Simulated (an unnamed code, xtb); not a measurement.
# Two structures of GeH4SiSn+

We compare a, a doublet given by its coordinates, with b, a doublet given by its coordinates. Both are isolated ions in the gas phase, relaxed with PBE0-D3(BJ)/def2-SVP.

a (Å):

```yaml
atoms:
  - { symbol: Ge, position_ang: [-0.1674, 0.4201, 0.7596] }
  - { symbol: Si, position_ang: [1.0816, 0.2832, -1.3231] }
  - { symbol: Sn, position_ang: [-2.0337, 0.7817, 2.4284] }
  - { symbol: H, position_ang: [2.4401, -0.1592, -0.9195] }
  - { symbol: H, position_ang: [1.0314, 1.6646, -1.8711] }
  - { symbol: H, position_ang: [0.3341, -0.7148, -2.1332] }
  - { symbol: H, position_ang: [-1.7108, 0.9227, 0.2795] }
```

Close contacts (Å): Ge1–Si2 2.43, Ge1–Sn3 2.53, Ge1–H7 1.69, Si2–H4 1.48, Si2–H5 1.49, Si2–H6 1.49, Sn3–H7 2.18.

b (Å):

```xyz
7

Ge   -0.0341   -1.5050    0.1685
Si   -0.1058    0.8584   -0.5740
Sn   -2.0234    0.1974    1.3455
H     1.0012    1.7431   -0.1254
H    -1.7351   -1.4681    0.1412
H    -0.6084    1.1221   -1.9479
H    -0.3221   -0.9233    1.7415
```

Close contacts (Å): Ge1–Si2 2.48, Ge1–Sn3 2.87, Si2–Sn3 2.79, Ge1–H5 1.70, Ge1–H7 1.70, Si2–H4 1.49, Si2–H6 1.49, Sn3–H5 2.08, Sn3–H7 2.08.

**Question.** Estimate E(b) − E(a) at the level CCSD(T)/def2-SVP + ΔMP2/def2-TZVPP.

**Answer.** Calculated at CCSD(T)/def2-SVP + ΔMP2/def2-TZVPP: E(b) − E(a) = +4.5 kcal/mol, so structure a lies lower.

The same difference at several levels:

```
                             level              geometry  E(b) − E(a) (kcal/mol)  departure from the last row (kcal/mol)  job, with rough time for the two
              PBE0-D3(BJ)/def2-SVP  PBE0-D3(BJ)/def2-SVP                      +2.5                                    −2.0                optimisation, 52 s
                       HF/def2-SVP  PBE0-D3(BJ)/def2-SVP                     +13.4                                    +8.9           part of the CCSD(T) run
                      MP2/def2-SVP  PBE0-D3(BJ)/def2-SVP                      +8.8                                    +4.3           part of the CCSD(T) run
                  CCSD(T)/def2-SVP  PBE0-D3(BJ)/def2-SVP                      +7.4                                    +2.9                      single point
CCSD(T)/def2-SVP + ΔMP2/def2-TZVPP  PBE0-D3(BJ)/def2-SVP                      +4.5                                                        single point, 48 s
```

None of the levels shown reverses the order. The largest departure from CCSD(T)/def2-SVP + ΔMP2/def2-TZVPP is that of HF/def2-SVP, 8.9 kcal/mol. Levels run at GFN2-xTB geometries aren't shown. The last row adds to CCSD(T) the change of the MP2 difference between the two basis sets, here −2.9 kcal/mol.

With harmonic frequencies from PBE0-D3(BJ)/def2-SVP (ideal gas, rigid rotor, one conformer each, 298.15 K, 1 atm): on the last row, ΔE + ΔZPE = +4.3 kcal/mol. A mode under 50 cm⁻¹ makes harmonic enthalpies and free energies unreliable, so none is given.

Open shells are spin-unrestricted. The correlated steps freeze 18 core orbitals; the filled d shell of Ge and Sn is correlated, in a basis made for valence electrons. Atoms past krypton carry core potentials in the def2 sets and no spin–orbit term is included. Run with the unnamed code; the last row on 2 threads of Intel(R) Xeon(R) 6975P-C (Granite Rapids) on a shared host.

Timing: 14 timed runs behind this (inputs of 7 atoms); wall time on 2 threads of Intel Xeon 6975P-C (Granite Rapids). The machines were shared, and the unnamed code was a development build.
